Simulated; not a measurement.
A set of 12 reactions (substitution), with CCSD(T)/CBS values in kJ/mol:

```
                                                            reaction     ΔE
                  `[BH2][GaH][CH2]CF` + H–F → `FCCF` + `[BH2][GaH2]`   91.5
                         `CCCCc1ccccc1` + H₂S → `SCc1ccccc1` + `CCC`   11.4
                         `FC(F)(F)S` + `C=CS` → `C=CSC(F)(F)F` + H₂S   -5.7
                   `N#CC(N)O[SiH3]` + `CCO` → `CCOC#N` + `NCO[SiH3]`   34.2
          `C[SiH2]Br` + `[OH][Mg][SH]` → `C[S][Mg][OH]` + `[SiH3]Br`   83.4
                  `N=[C](O)[AlH][F]` + H–F → `N=C(O)F` + `[F][AlH2]`   37.2
                 `CB1N[SiH2]1` + `C1CNC1` → `CN1CCC1` + `B1N[SiH2]1`   59.3
     `CO[Si](C)(N)Cl` + `FC1(S)CO1` → `CSC1(F)CO1` + `C[Si](N)(O)Cl`  -57.8
         `FC(F)(F)OBCl` + `FC(F)(F)S` → `FC(F)(F)SC(F)(F)F` + `OBCl`   21.9
`C[Si](F)(F)[SiH3]` + `CO[SiH2]N` → `CN[SiH2]OC` + `F[SiH](F)[SiH3]`   98.2
                                   `BC(C)Cl` + H–F → `BC(F)Cl` + CH₄   52.8
          `CO[Si](C)(N)Cl` + `N[SiH3]` → `CN[SiH3]` + `CO[SiH](N)Cl`   97.0
```

Program: an electronic-structure code. Geometries: PBE0-D4/def2-TZVP. ΔE: electronic, gas phase. CCSD(T)/CBS is the MP2 limit (def2-TZVPP, def2-QZVPP) plus CCSD(T) − MP2 in def2-TZVPP, frozen cores. This one scheme is used for every species. Functionals use def2-TZVPP. B3LYP here is the variant with VWN-RPA as its local correlation; programs differ in this. For Br, Ga, Mg outer-core shells are correlated without core-valence functions, which leaves a few kJ/mol of doubt a bond. Scalar relativity is left out up to krypton. One conformer a species, not always the lowest. Close contacts that the SMILES don't draw, and that count in the energies: Cl···B 2.13 Å in `BC(C)Cl`; Cl···B 2.15 Å in `BC(F)Cl`.

Task: Give the mean, mean absolute and largest difference (level minus CCSD(T)/CBS, kJ/mol) for: PBE-D4, r2SCAN-D4, PBE0-D4, B3LYP-D4, ωB97X-V, B2PLYP, PBE, r2SCAN, MP2/def2-TZVPP, CCSD/def2-TZVPP, CCSD(T)/def2-TZVPP, SCS-MP2/def2-QZVPP, HF/CBS(def2), MP2/CBS(def2). (An estimate is asked.)

Result: Computed: 
| level | mean | mean absolute | largest |
| --- | --- | --- | --- |
| PBE-D4 | -7.2 | 8.0 | -20.4 |
| r2SCAN-D4 | -5.8 | 8.0 | -22.5 |
| PBE0-D4 | -4.7 | 5.7 | -17.6 |
| B3LYP-D4 | -6.6 | 7.9 | -20.8 |
| ωB97X-V | -6.2 | 7.8 | -23.7 |
| B2PLYP | -5.2 | 6.9 | -17.7 |
| PBE | -8.6 | 10.1 | -24.8 |
| r2SCAN | -6.2 | 8.4 | -23.5 |
| MP2/def2-TZVPP | 1.4 | 2.2 | 9.1 |
| CCSD/def2-TZVPP | -0.9 | 4.9 | 12.1 |
| CCSD(T)/def2-TZVPP | -0.9 | 3.3 | -7.5 |
| SCS-MP2/def2-QZVPP | -1.4 | 2.2 | -3.9 |
| HF/CBS(def2) | -8.3 | 16.9 | -50.6 |
| MP2/CBS(def2) | 2.3 | 4.6 | 13.6 |

The largest T1 diagnostic in the set is 0.015, for `N=[C](O)[AlH][F]` (customary mark 0.02).

CCSD(T)/CBS is a level of theory with its own doubt, and the functionals carry their triple-zeta basis error, so these figures describe this set and don't rank the functionals.

Wall-clock times of runs on species here (2 to 24 atoms): PBE-D4/def2-TZVPP single point (43 runs), 0.2 to 9.6 s each on 2 to 6 threads, plus one NVIDIA H100 GPU for 5 of the runs; r2SCAN-D4/def2-TZVPP single point (43 runs), 0.45 to 12 s each on 2 to 6 threads, plus one NVIDIA H100 GPU for 5 of the runs; PBE0-D4/def2-TZVP relaxation (43 runs), 0.6 to 97 s each on 2 to 6 threads, plus one NVIDIA H100 GPU for 8 of the runs; PBE0-D4/def2-TZVP vibrational analysis (35 runs), 1.2 s to 4.3 min each on 2 to 4 threads, plus one NVIDIA H100 GPU for 2 of the runs. They ran on various AMD EPYC, Arm Neoverse and Intel Xeon processors (where recorded). Some hosts and some GPUs were shared, and the program was a development build.
